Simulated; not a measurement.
Reactions of `[F][Hf]([F])([Cl])[Br]`.

Isolated molecules relaxed with PBE0-D4/def2-TZVP; ΔE leaves out vibrations. CBS: MP2 limit from def2 TZ/QZ plus the TZ coupled-cluster correction, frozen cores. This one scheme is used for every species. Double bonds are as drawn, so ΔE can hold a change between cis and trans. Functionals use def2-TZVPP. def2 core potentials past Kr. For Br, Ge, Hf, I, Sn outer-core shells are correlated without core-valence functions, which leaves a few kJ/mol of doubt a bond. Scalar relativity is left out up to krypton. One conformer a species, not always the lowest.

| reaction | HF/CBS(def2) (kcal/mol) | ωB97M-V (kcal/mol) | CCSD/CBS(def2) (kcal/mol) |
| --- | --- | --- | --- |
| `[F][Hf]([F])([Cl])[Br]` + H–F → `[F][Hf]([F])([F])[Cl]` + HBr | -4.9 | -5.7 | -3.3 |
| `[F][Hf]([F])([Cl])[Br]` + `c1ccccc1` → `[F][Hf]([F])([Cl])[c]1ccccc1` + HBr | 52.1 | 46.7 | 46.8 |
| `[F][Hf]([F])([Cl])[Br]` + `O[SiH2]B(F)Br` → `[F][Hf]([F])([Br])[Br]` + `O[SiH2]B(F)Cl` | -3.1 | -2.2 | -2.0 |
| `[F][Hf]([F])([Cl])[Br]` + `[F][Sn]([Cl])([Cl])[Cl]` → `[F][Hf]([F])([F])[Br]` + `[Cl][Sn]([Cl])([Cl])[Cl]` | -12.2 | -13.5 | -12.8 |
| `[F][Hf]([F])([Cl])[Br]` + H₂O → `[OH][Hf]([F])([Cl])[Br]` + H–F | 9.4 | 9.2 | 8.1 |
| `[F][Hf]([F])([Cl])[Br]` + HI → `[F][Hf]([F])([Cl])[I]` + HBr | 3.7 | 3.4 | 3.1 |
| `[F][Hf]([F])([Cl])[Br]` + HBr → `[F][Hf]([F])([Br])[Br]` + HCl | 0.2 | 0.4 | -0.3 |
| `[F][Hf]([F])([Cl])[Br]` + `F/C=[CH]/[GeH3]` → `[F][Hf]([F])([F])[Cl]` + `[GeH3]/[CH]=C\Br` | -2.8 | -7.9 | -8.4 |
| `[F][Hf]([F])([Cl])[Br]` + `C[N](C)[Ge][OH]` → `[OH][Hf]([F])([Cl])[Br]` + `C[N](C)[Ge][F]` | -4.1 | -2.7 | -3.0 |
| `[F][Hf]([F])([Cl])[Br]` + HCl → `[F][Hf]([F])([Cl])[Cl]` + HBr | -0.1 | -0.4 | 0.3 |

(1) Give the CCSD(T)/CBS values in the same order. (An estimate is asked.)

Largest T1 diagnostic: 0.016, for `[F][Hf]([F])([F])[Cl]`.

## Answers

(1) Computed: -2.9, 45.9, -1.9, -12.6, 8.2, 2.7, -0.4, -8.9, -2.6, 0.4 kcal/mol.

Wall times of runs on species here (2 to 15 atoms): PBE0-D4/def2-TZVPP single point (22 runs), 0.15 to 4.8 s each on 2 to 4 threads, plus one NVIDIA H100 GPU for one of the runs; CCSD(T)/def2-TZVPP single point (22 runs), 0.25 s to 4.7 min each on 2 to 4 threads, plus one NVIDIA H100 GPU for one of the runs. They ran on various AMD EPYC, Arm Neoverse and Intel Xeon processors (where recorded). Some hosts and some GPUs were shared, and the program was a development build.
